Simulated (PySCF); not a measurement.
PySCF input (M06-L/def2-TZVPD):

```python
from pyscf import gto, scf, dft

mol = gto.M(
    atom='''
    C    -0.00000000   -0.00000000   -0.62581252
    N     0.00000000    0.00000000    0.53641073
    ''',
    basis='def2-tzvpd',
    charge=0,
    spin=1,
    symmetry='C2v',
    verbose=4,
)

mf = dft.UKS(mol, xc='m06l').density_fit(auxbasis='def2-universal-jkfit')
mf.grids.level = 4
mf.conv_tol = 1e-9
mf.max_cycle = 100
mf.max_memory = 1500
mf.kernel()
if not mf.converged:
    mf = mf.newton()
    mf.kernel(mf.make_rdm1())
mf.analyze()
```

Output:

```
PySCF version 2.14.0

[INPUT] verbose = 4
[INPUT] num. atoms = 2
[INPUT] num. electrons = 13
[INPUT] charge = 0
[INPUT] spin (= nelec alpha-beta = 2S) = 1
[INPUT] symmetry C2v subgroup None
[INPUT] Mole.unit = angstrom
[INPUT] Symbol           X                Y                Z      unit          X                Y                Z       unit  Magmom
[INPUT]  1 C      0.000000000000   0.000000000000  -0.625812520000 AA    0.000000000000   0.000000000000  -1.182614268124 Bohr   0.0
[INPUT]  2 N      0.000000000000   0.000000000000   0.536410730000 AA    0.000000000000   0.000000000000   1.013669369978 Bohr   0.0

nuclear repulsion = 19.1232130820305
point group symmetry = Coov, use subgroup C2v
symmetry origin: [ 0.00000000e+00  0.00000000e+00 -1.45363543e-09]
symmetry axis x: [1. 0. 0.]
symmetry axis y: [0. 1. 0.]
symmetry axis z: [0. 0. 1.]
num. orbitals of irrep A1 = 34
num. orbitals of irrep A2 = 8
num. orbitals of irrep B1 = 16
num. orbitals of irrep B2 = 16
number of shells = 26
number of NR pGTOs = 104
number of NR cGTOs = 74
basis = def2-tzvpd
ecp = {}

******** <class 'pyscf.df.df_jk.DFSymAdaptedUKS'> ********
method = DFSymAdaptedUKS
initial guess = minao
damping factor = 0
level_shift factor = 0
DIIS = <class 'pyscf.scf.diis.CDIIS'>
diis_start_cycle = 1
diis_space = 8
diis_damp = 0
SCF conv_tol = 1e-09
SCF conv_tol_grad = None
SCF max_cycles = 100
direct_scf = False
number electrons alpha = 7  beta = 6
XC library pyscf.dft.libxc version 7.1.2
    S. Lehtola, C. Steigemann, M. J. T. Oliveira, and M. A. L. Marques,  SoftwareX 7, 1–5 (2018)
XC functionals = m06l
    Y. Zhao and D. G. Truhlar,  J. Chem. Phys. 125, 194101 (2006)
    Y. Zhao and D. G. Truhlar,  J. Chem. Phys. 125, 194101 (2006)
    Y. Zhao and D. G. Truhlar,  Theor. Chem. Acc. 120, 215 (2008)
radial grids:
    Treutler-Ahlrichs [JCP 102, 346 (1995); DOI:10.1063/1.469408] (M4) radial grids

becke partition: Becke, JCP 88, 2547 (1988); DOI:10.1063/1.454033
pruning grids: <function nwchem_prune>
grids dens level: 4
symmetrized grids: C2v
atomic radii adjust function: <function treutler_atomic_radii_adjust>
small_rho_cutoff = 0
Freeze 0 electrons in irreps []
    13 free electrons in irreps A1 A2 B1 B2
[...]
beta  HOMO (B1) = -0.348674722124392  LUMO (A1) = -0.242181117241408
  HOMO = -0.348674722124  LUMO = -0.242181117241  gap/eV = 2.89784
Extra cycle  E= -92.7424433289598  delta_E= 2.63e-09  |g|= 7.97e-05  |ddm|= 5.36e-05
converged SCF energy = -92.7424433289598  <S^2> = 0.76446288  2S+1 = 2.014411
**** SCF Summaries ****
Total Energy =                         -92.742443328959837
Nuclear Repulsion Energy =              19.123213082030496
One-electron Energy =                 -162.565814743901029
Two-electron Energy =                   50.700158332910704
Two-electron Coulomb Energy =           62.886939436480681
DFT Exchange-Correlation Energy =      -12.186781103569979
HOMO-LUMO gap [eV] =                     2.897838591132220
Wave-function symmetry = A1
alpha occupancy for each irrep:     A1   A2   B1   B2
                                     5    0    1    1
beta  occupancy for each irrep:     A1   A2   B1   B2
                                     4    0    1    1
**** MO energy ****
alpha MO #1 (A1 #1), energy= -14.229423352612 occ= 1
alpha MO #2 (A1 #2), energy= -10.1576055441601 occ= 1
alpha MO #3 (A1 #3), energy= -0.912111881283593 occ= 1
alpha MO #4 (A1 #4), energy= -0.470290755374414 occ= 1
alpha MO #5 (B1 #1), energy= -0.360343352520327 occ= 1
alpha MO #6 (B2 #1), energy= -0.360343352520328 occ= 1
alpha MO #7 (A1 #5), energy= -0.356200043719781 occ= 1
alpha MO #8 (B1 #2), energy= -0.0405738315923731 occ= 0
alpha MO #9 (B2 #2), energy= -0.040573831592374 occ= 0
alpha MO #10 (A1 #6), energy= 0.0252439037774863 occ= 0
alpha MO #11 (A1 #7), energy= 0.0804447841391323 occ= 0
alpha MO #12 (A1 #8), energy= 0.176766543174892 occ= 0
alpha MO #13 (B1 #3), energy= 0.191067973870886 occ= 0
alpha MO #14 (B2 #3), energy= 0.191067973870883 occ= 0
alpha MO #15 (A2 #1), energy= 0.209947571562993 occ= 0
alpha MO #16 (A1 #9), energy= 0.209947606633357 occ= 0
alpha MO #17 (B1 #4), energy= 0.240062450274089 occ= 0
alpha MO #18 (B2 #4), energy= 0.24006245027409 occ= 0
alpha MO #19 (A1 #10), energy= 0.305968061881618 occ= 0
alpha MO #20 (A1 #11), energy= 0.34447129720958 occ= 0
alpha MO #21 (A1 #12), energy= 0.406969294456383 occ= 0
alpha MO #22 (A1 #13), energy= 0.411188355735206 occ= 0
alpha MO #23 (A2 #2), energy= 0.411188374542692 occ= 0
alpha MO #24 (B1 #5), energy= 0.428557337135519 occ= 0
alpha MO #25 (B2 #5), energy= 0.428557337135519 occ= 0
alpha MO #26 (A1 #14), energy= 0.556756002365685 occ= 0
alpha MO #27 (B1 #6), energy= 0.648778878891819 occ= 0
alpha MO #28 (B2 #6), energy= 0.648778878891811 occ= 0
alpha MO #29 (A1 #15), energy= 0.702178921502334 occ= 0
alpha MO #30 (A1 #16), energy= 0.780378025277202 occ= 0
alpha MO #31 (A2 #3), energy= 0.798951019984758 occ= 0
alpha MO #32 (A1 #17), energy= 0.798951553659937 occ= 0
alpha MO #33 (B1 #7), energy= 0.901253647680237 occ= 0
alpha MO #34 (B2 #7), energy= 0.901253647680237 occ= 0
alpha MO #35 (A1 #18), energy= 1.17809304627545 occ= 0
alpha MO #36 (A1 #19), energy= 1.37243217257971 occ= 0
alpha MO #37 (A2 #4), energy= 1.37243291841247 occ= 0
alpha MO #38 (A1 #20), energy= 1.43248956916932 occ= 0
alpha MO #39 (B1 #8), energy= 1.49478690839702 occ= 0
alpha MO #40 (B2 #8), energy= 1.49478690839702 occ= 0
alpha MO #41 (B1 #9), energy= 1.56840772246729 occ= 0
alpha MO #42 (B2 #9), energy= 1.56840772246729 occ= 0
alpha MO #43 (A1 #21), energy= 1.58315960767845 occ= 0
alpha MO #44 (A1 #22), energy= 1.96809962976798 occ= 0
alpha MO #45 (B1 #10), energy= 2.42993306611107 occ= 0
alpha MO #46 (B2 #10), energy= 2.42993306611106 occ= 0
alpha MO #47 (A1 #23), energy= 2.44007815543353 occ= 0
alpha MO #48 (B1 #11), energy= 2.69947085549698 occ= 0
alpha MO #49 (B2 #11), energy= 2.69947085549697 occ= 0
alpha MO #50 (A2 #5), energy= 2.78590416337022 occ= 0
alpha MO #51 (A1 #24), energy= 2.785907468568 occ= 0
alpha MO #52 (B1 #12), energy= 2.99311108171092 occ= 0
alpha MO #53 (B2 #12), energy= 2.99311108171092 occ= 0
alpha MO #54 (A1 #25), energy= 3.00630900091623 occ= 0
alpha MO #55 (A2 #6), energy= 3.04997801830682 occ= 0
alpha MO #56 (A1 #26), energy= 3.04998661218565 occ= 0
alpha MO #57 (B1 #13), energy= 3.39949142914485 occ= 0
alpha MO #58 (B2 #13), energy= 3.39949142914485 occ= 0
alpha MO #59 (A1 #27), energy= 3.55758764738166 occ= 0
alpha MO #60 (A1 #28), energy= 4.0339127601516 occ= 0
alpha MO #61 (B1 #14), energy= 4.05252547417129 occ= 0
alpha MO #62 (B2 #14), energy= 4.05252547417129 occ= 0
alpha MO #63 (A1 #29), energy= 4.55452665070538 occ= 0
alpha MO #64 (A2 #7), energy= 4.55453131658362 occ= 0
alpha MO #65 (A1 #30), energy= 4.75940591405542 occ= 0
alpha MO #66 (A2 #8), energy= 4.75940789160638 occ= 0
alpha MO #67 (B1 #15), energy= 4.90812859013 occ= 0
alpha MO #68 (B2 #15), energy= 4.90812859013001 occ= 0
alpha MO #69 (A1 #31), energy= 5.43216674081871 occ= 0
alpha MO #70 (B1 #16), energy= 5.52870991487998 occ= 0
alpha MO #71 (B2 #16), energy= 5.52870991487997 occ= 0
alpha MO #72 (A1 #32), energy= 5.80771250881573 occ= 0
alpha MO #73 (A1 #33), energy= 22.1140964015549 occ= 0
alpha MO #74 (A1 #34), energy= 32.2033170336247 occ= 0
beta  MO #1 (A1 #1), energy= -14.2248392497993 occ= 1
beta  MO #2 (A1 #2), energy= -10.1409495432537 occ= 1
beta  MO #3 (A1 #3), energy= -0.898462539466721 occ= 1
beta  MO #4 (A1 #4), energy= -0.404279927367952 occ= 1
beta  MO #5 (B1 #1), energy= -0.348674722124392 occ= 1
beta  MO #6 (B2 #1), energy= -0.348674722124392 occ= 1
beta  MO #7 (A1 #5), energy= -0.242181117241408 occ= 0
beta  MO #8 (B1 #2), energy= -0.0114581211226192 occ= 0
beta  MO #9 (B2 #2), energy= -0.0114581211226199 occ= 0
beta  MO #10 (A1 #6), energy= 0.0550749419183489 occ= 0
beta  MO #11 (A1 #7), energy= 0.0948701316797269 occ= 0
beta  MO #12 (A1 #8), energy= 0.184213217178183 occ= 0
beta  MO #13 (B1 #3), energy= 0.193299448420908 occ= 0
beta  MO #14 (B2 #3), energy= 0.193299448420909 occ= 0
beta  MO #15 (A1 #9), energy= 0.21239392561342 occ= 0
beta  MO #16 (A2 #1), energy= 0.212393967170471 occ= 0
beta  MO #17 (B1 #4), energy= 0.247394164343485 occ= 0
beta  MO #18 (B2 #4), energy= 0.247394164343485 occ= 0
beta  MO #19 (A1 #10), energy= 0.319328575680082 occ= 0
beta  MO #20 (A1 #11), energy= 0.373886126840553 occ= 0
beta  MO #21 (A1 #12), energy= 0.41274212324459 occ= 0
beta  MO #22 (A2 #2), energy= 0.412742147684407 occ= 0
beta  MO #23 (B1 #5), energy= 0.436751540396979 occ= 0
beta  MO #24 (B2 #5), energy= 0.436751540396978 occ= 0
beta  MO #25 (A1 #13), energy= 0.439544271286217 occ= 0
beta  MO #26 (A1 #14), energy= 0.580240620015157 occ= 0
beta  MO #27 (B1 #6), energy= 0.651684446269565 occ= 0
beta  MO #28 (B2 #6), energy= 0.651684446269581 occ= 0
```
